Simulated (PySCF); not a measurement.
# Inner-shell spinors of the heavy atoms in SMILES C[C]#[W]([F])([F])[F], C2H3F3W

Bonds: W1-C2 1.737 Å, W1-F7 1.874 Å, W1-F8 1.874 Å, W1-F9 1.873 Å, C2-C3 1.465 Å. C3 carries H4, H5, H6.

[PySCF 2.14 with density-fitted X2C routines: core levels; PBE0/pcSseg-1 (x2c-TZVPall-2c with s functions decontracted on W), gas phase, finite nuclei, PBE0-D3(BJ)/def2-SVP geometry]

Spinor energies are not binding energies: they lack relaxation and carry the functional's self-interaction error, while the splittings of deep shells compare well with spectra.

Problem. List the spinor energies −ε of W1 between 25 eV and 9 keV with their spin–orbit splittings (spin–orbit X2C-1e with SNSO screening).

Solution. 
```csv
shell,−ε (eV),splitting (eV)
3s,2783.7,
3p1/2,2547.6,293.44
3p3/2,2254.2,
3d3/2,1858.2,63.49
3d5/2,1794.7,
4s,583.3,
4p1/2,485.0,68.22
4p3/2,416.8,
4d3/2,255.37,12.72
4d5/2,242.66,
4f5/2,39.33,2.20
4f7/2,37.13,
5s,84.44,
5p1/2,54.72,9.80
5p3/2,44.93,
```

Time and hardware: the PySCF run behind this (9 atoms in its input) took 6.8 min on one thread of Arm Neoverse V2, with a peak memory of 1.6 GiB. The host was shared with other jobs, which can slow a run.
